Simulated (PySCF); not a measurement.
## Structure elucidation problem

The spectra below were simulated for a compound C₈H₇ClO₂.

¹H NMR (500 MHz, computed): δ 7.17 (d, 1H), 6.70 (br s, 1H), 6.40 (d, 1H), 6.12 (br s, 1H), 4.54 (s, 3H).

¹³C{¹H} NMR (computed): δ 185.0 (C), 154.0 (C), 143.8 (CH), 143.5 (C), 138.1 (CH2), 135.2 (CH), 134.1 (C), 61.6 (CH3).

All values are calculated (PySCF 2.14.0 with density-fitted response routines): NMR shieldings at PBE0/pcSseg-1/GIAO, geometry from GFN2-xTB. Non-relativistic, one computed conformer, one averaged value for each set of equivalent atoms, gas phase.

Chemical shifts δ = σref − σ; TMS for ¹H (31.72 ppm), ¹³C (186.93 ppm), all at this level.

Task: Choose the structure that fits.
A. O=C(O)C1=C(Cl)[C@@H]2C=C[C@H]1C2
B. COc1cccc(C(=O)Cl)c1
C. O=C(Cl)c1ccc(C2CC2)o1
D. C=C1C=CC(=O)C(OC)=C1Cl
E. O=C(Cl)c1cc(C2CC2)co1

Result: D. 

Rings plus π bonds: 5 (1 ring in the answer). 8 carbon signals for 8 carbons: no two carbons are equivalent. Carbon types of the structure: 4 × C, 2 × CH, 1 × CH2, 1 × CH3, which accounts for all hydrogens. δC 185.0: ketone carbonyl carbon; low-lying n→π* states of the double bond to the heteroatom give a large paramagnetic term (-247 ppm). δC 154.0: alkene carbon bearing oxygen; an sp2 carbon further deshielded by the attached heteroatom. δC 143.8, 134.1: β carbon of a C=C–C=O unit; conjugation with the carbonyl draws π density from the β position. δC 143.5: fully substituted alkene carbon; as expected for a trigonal carbon in a double bond. δC 138.1: terminal =CH2 carbon; as expected for a trigonal carbon in a double bond.

The others: O=C(O)C1=C(Cl)[C@@H]2C=C[C@H]1C2 would give 6 signals for carbon-bound and other non-exchanging H, not 5; O=C(Cl)c1cc(C2CC2)co1 would give 7 carbon signals, not 8; COc1cccc(C(=O)Cl)c1 has carbons computed at 176.8, 167.0, 137.7, 135.0, 131.1, 128.7, 119.8, 56.3, with a different DEPT pattern; O=C(Cl)c1ccc(C2CC2)o1 would give 7 carbon signals, not 8.

Carbons that carry Cl, above all several Cl atoms, come out too deshielded, partly because spin–orbit coupling is missing. Shifts are as computed. Against solution values, carbons near 30 ppm lie about +3 ppm off and those near 130 ppm about +5 ppm; carbons on Cl a further +6 ppm. Of 1211 compounds with measured shifts, 218 miss one by over three times the rms of a fit or turn the order of signals round; such compounds aren't used in these exercises. Multiplicities follow the n + 1 count of equivalent neighbours, as no J values were calculated; m marks all less simple cases, F and P coupling included.

Timing: 5 timed runs behind this (PBE0/pcSseg-1 NMR shielding; inputs of 18 atoms) took 49 s to 2.4 min of wall time each (median 54 s), on one thread of Arm Neoverse V1 or Arm Neoverse V2 (where recorded). Some hosts were shared, so the times are rough.
